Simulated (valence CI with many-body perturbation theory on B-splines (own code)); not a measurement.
The numbers below are computed, except where a source is named.
## No XXX: input, log and results

Level of theory: configuration interaction combined with many-body perturbation theory (CI+MBPT): five valence electrons over a frozen Dirac-Fock core [Xe] 4f14, radial functions for each j: 6 s, 6 p, 5 d, 5 f, 1 g, with the one-electron correlation potential Σ1 (screened to all orders), the two-electron term Σ2, the three-electron term Σ3, Breit, model QED; selected single and double excitations, second order for the rest, scaled by the run's own slope (own B-spline code, finite nucleus).

Command, and the settings that its task file holds:

```sh
python run_cv.py task.json out
```

```
atom No  Z=102  mass_number=259  rms_radius_fm=5.8989
core [Xe] 4f14
valence 5d5
avg = 1
basis = S
breit = 1
cap = 10000
capref = 1200
cscale = 1
de = 0.0
dress = 0
eps = 2e-08
extrap = 1
h = 0.27
hh = 1
l2 = 3
lcore = 7
maxit = 60
n2 = 5
natural = 1
nlev = 20
nno = [3, 3, 3, 3, 1]
nroot = 26
nsp = [3, 3, 2, 2, 0]
pt2 = 1
qed = 1
rpa = 1
s1 = 1
s2 = 1
s3 = 1
screen = 1
tol = 0.0003
whole = 1
```

It took 91 s on 1 thread of Arm Neoverse V2, with other jobs on the host.

Log. The first blocks belong to the next ion, which gives the ionisation energy. Fields: 2J, parity (1 odd), roots, reference size, generating configurations, candidates as configurations/state functions, variational space P, stored matrix elements, Davidson steps; e2 is the range of second-order energies in hartree. The first line gives the box (bohr), its intervals, the orbitals and the steps of their self-consistent field. Window is the range of levels sought, series limit the energy at which the first omitted orbital would enter, core excitation an estimate of the first excitation out of the core, left out the lowest levels not solved, and shifts from estimates the range by which levels moved from their first estimate, all in cm⁻¹.

```
rmax 6.3 intervals 59 orbitals 40 references ['5d5', '5d4 5f', '5d4 6s', '5d4 6p', '5d3 5f2'] scf 5 t 1.5
2J=0 par=0 roots 2 ref 7 generators 4 cand 1152/2061 P 593/1000 nnz 0 it 0
2J=0 par=0 roots 2 ref 7 generators 11 cand 4319/10154 P 1082/2058 nnz 0 it 4
   second order: generators 19 cand 7346/17367 e2 -0.00002 -0.00001
reference levels 446, estimated 32, window 366380 1/cm; series limit 2689163, core excitation 1038742
2J=5 par=0 roots 7 ref 24 generators 11 cand 5704/162545 P 296/3474 nnz 2.9e+06 it 3
2J=5 par=0 roots 7 ref 24 generators 16 cand 7659/218411 P 769/9991 nnz 2.1e+07 it 5
   second order: generators 31 cand 11586/368509 e2 -0.00083 -0.00033
2J=7 par=0 roots 6 ref 20 generators 9 cand 5690/176688 P 253/3516 nnz 3.2e+06 it 2
2J=7 par=0 roots 6 ref 20 generators 15 cand 7655/240819 P 648/9979 nnz 2.1e+07 it 4
   second order: generators 27 cand 11644/424064 e2 -0.00100 -0.00053
2J=3 par=0 roots 5 ref 19 generators 8 cand 5686/124647 P 335/3518 nnz 2.9e+06 it 4
2J=3 par=0 roots 5 ref 19 generators 12 cand 7612/165621 P 927/9995 nnz 2e+07 it 5
   second order: generators 26 cand 10214/238871 e2 -0.00037 -0.00025
2J=11 par=0 roots 3 ref 7 generators 7 cand 5460/145039 P 344/3468 nnz 3e+06 it 2
2J=11 par=0 roots 3 ref 7 generators 13 cand 6404/177700 P 885/9998 nnz 2.1e+07 it 4
   second order: generators 24 cand 10351/373189 e2 -0.00021 -0.00020
2J=9 par=0 roots 4 ref 14 generators 7 cand 5609/169008 P 290/3490 nnz 3.1e+06 it 2
2J=9 par=0 roots 4 ref 14 generators 13 cand 7560/234184 P 730/9986 nnz 2.2e+07 it 6
   second order: generators 22 cand 9372/343580 e2 -0.00046 -0.00033
2J=1 par=0 roots 3 ref 13 generators 7 cand 5467/66809 P 531/3510 nnz 2.7e+06 it 3
2J=1 par=0 roots 3 ref 13 generators 13 cand 7312/88073 P 1467/9993 nnz 1.4e+07 it 4
   second order: generators 22 cand 9570/124329 e2 -0.00008 -0.00006
2J=13 par=0 roots 1 ref 3 generators 2 cand 3013/78522 P 372/3491 nnz 3.5e+06 it 2
2J=13 par=0 roots 1 ref 3 generators 6 cand 5811/139145 P 865/7671 nnz 1.3e+07 it 4
   second order: generators 12 cand 7837/237777 e2 -0.00009 -0.00009
left out: unestimated 537334, estimated 495143, shifts from estimates -262 to 7
operators 5.5
```

The Davidson iterations converged.

The last digits are not significant, and no measured levels were compared; by estimate large intervals hold to a few tenths of a per cent, small ones and those within an open d or f shell to about a per cent. Only levels of the ground parity were solved; by the run's estimate the other parity begins above the list, which can be wrong where configurations are misplaced.

| Property | Result |
| --- | --- |
| Valence energy | -177.9147 hartree |
| Ionisation energy | 876.08 eV (NIST: 875 ± 4 eV (theoretical)) |
| Reference configurations for the orbitals | 5d5, 5d4 5f, 5d4 6s, 5d4 6p, 5d3 5f2 |
| Radial orbitals | 40 |
| Box radius | 6.282 bohr |
| Largest variational space | 9998 |
| Lowest levels | (5d3/2^4 5d5/2) J=5/2 0.000, (5d3/2^3 5d5/2^2) J=5/2 [a] 17.501, (5d3/2^3 5d5/2^2) J=7/2 [a] 20.681, (5d3/2^3 5d5/2^2) J=3/2 [a] 21.077, (5d3/2^3 5d5/2^2) J=11/2 21.484, (5d3/2^3 5d5/2^2) J=9/2 22.601, (5d3/2^3 5d5/2^2) J=5/2 [b] 23.465, (5d3/2^3 5d5/2^2) J=1/2 24.353, (5d3/2^3 5d5/2^2) J=7/2 [b] 24.628, (5d3/2^3 5d5/2^2) J=3/2 [b] 29.155, (5d3/2^2 5d5/2^3) J=5/2 [a] 37.959, (5d3/2^2 5d5/2^3) J=7/2 [a] 40.327, (5d3/2^2 5d5/2^3) J=11/2 40.865, (5d3/2^2 5d5/2^3) J=9/2 [a] 41.199 eV |

Levels are named by their leading jj configuration (3d3/2^4 stands for four electrons in 3d with j = 3/2), which in mixed levels can hold well under half, so a name can repeat and another be missing. Letters in brackets count levels of one name in rising energy.
